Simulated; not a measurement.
These are the eigenvalues of the occupied orbitals of an atom or ion with whole-number occupations (hartree). Calculated with a radial shooting solver on a logarithmic mesh with Libxc functionals: scalar-relativistic Kohn-Sham, LDA (Slater exchange, Perdew-Wang correlation), spin-polarised, spherical densities, point nucleus.

| orbital | eigenvalue |
|---|---|
| 1s up | -4052.503 |
| 1s down | -4052.318 |
| 2s up | -921.1578 |
| 2s down | -921.0097 |
| 2p up | -811.2858 |
| 2p down | -811.1009 |
| 3s up | -364.3467 |
| 3s down | -363.9433 |
| 3p up | -332.6373 |
| 3p down | -332.2342 |

Which element is it, and in what charge state? The configuration may be excited. Open shells, if any, are filled with parallel spins first.

Answer. Z = 88, radium, charge +71: Ra71+ in [Ne] 3s2 3p5. The list shows which subshells hold electrons but not how many an open one holds; the 1s level, -4052.5 hartree, gives Z - s = 90.0 by -(Z - s)^2/2, which with screening and relativity narrows Z to a few neighbours, and the depths of the outer levels then fix element, charge and occupations together.

The calculation behind this took 0.15 s on one thread (processor not recorded).
